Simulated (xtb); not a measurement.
C4H5Si, doublet, from a rough starting geometry.

Here is a job for xtb.
```
$ xtb mol.xyz --gfn 2 --uhf 1 --opt vtight --json

# file mol.xyz
10

C      0.76869430    -1.33270216    -0.21815354
C     -0.61842467    -1.23486110    -0.41978079
C     -1.23847779     0.02104875    -0.18454596
C     -0.35498087     0.96167911     0.20790136
Si     1.37873466     0.35082526     0.38906526
H     -1.28300121    -2.10387600    -0.73800864
H     -2.30034561     0.19828593    -0.34216863
H     -0.70754004     1.98535968     0.43440057
H      2.32669283     0.86954509    -0.55932294
H      1.90896928     0.26913756     1.76045078
```

Task: Predict the total energy at the end of the optimisation from GFN2-xTB in xtb 6.7.1.

Result: -12.671465 Ha

Task: Give the dipole moment at the level GFN2-xTB.

Result: 1.03 D
